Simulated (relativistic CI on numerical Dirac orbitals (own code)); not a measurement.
# Fm LI: sensitivity of the levels to the model

Base calculation: Dirac-Coulomb-Breit CI, separate exchange-only KLI orbitals for each configuration, model QED, unscaled Slater integrals.

CI space (outside the closed core [Ar] 3d10): 4s2 4p6 4d10 4f4, 4s2 4p6 4d9 4f5, 4s2 4p6 4d10 4f3 5s, 4s2 4p5 4d10 4f5, 4s2 4p6 4d10 4f3 5p, 4s2 4p6 4d10 4f2 5s2, 4s 4p6 4d10 4f5, 4s2 4p6 4d9 4f4 5s, 4s2 4p6 4d10 4f2 5s 5p, 4s2 4p6 4d10 4f3 5d, 4s2 4p6 4d9 4f3 5s2, 4s2 4p6 4d10 4f2 5p2, 4s2 4p6 4d10 4f2 5s 5d, 4s2 4p6 4d10 4f3 5f, 4s2 4p6 4d10 4f2 5p 5d, 4p6 4d10 4f6, 4s2 4p6 4d10 4f3 5g, 4s2 4p6 4d10 4f3 6s, 4s2 4p5 4d10 4f3 5s2, 4s2 4p6 4d10 4f3 6d. Levels of other configurations are missing.

Variants: (1) configuration mixing switched off. Shifts of the energy above 4s2 4p6 4d10 4f4 5I_4, in cm⁻¹, for the lowest level and the first level of each name with at least 55 % of one term (blank where a level changes its place among those of its configuration and J or its character, or is not in the variant):

```tsv
Level	Base	Δ(1)
4s2 4p6 4d10 4f4 5I_4	0	0
4s2 4p6 4d10 4f4 5I_5	151851	-482
4s2 4p6 4d10 4f4 3P_0	166962	+2997
4s2 4p6 4d10 4f4 5F_1	195778	+650
4s2 4p6 4d10 4f4 5D_1	308838	+2940
4s2 4p6 4d10 4f4 5F_2	387452	+637
4s2 4p6 4d10 4f4 3P_1	400242	+1300
4s2 4p6 4d10 4f4 3M_9	405047	-632
4s2 4p6 4d10 4f4 3L_8	408725	-326
4s2 4p6 4d10 4f4 5D_0	506625	+4194
4s2 4p6 4d10 4f4 3K_7	508906	+2638
```

At this charge energies of transitions that change n are usually good to better than 1 %, and those within a shell (Δn = 0) to a few per cent.

Ionisation energy from the two ground configurations alone: base 2728.16 eV. The NIST ASD value (theoretical) is 2680 eV.

LS names give the leading component of a level, which can be under half, so a name can repeat, a term be missing and a line seem to break the LS rules.

Cost: of two timed runs behind this, the shorter took 13 s of wall time and the longer 14 s, on one thread (processor not recorded).
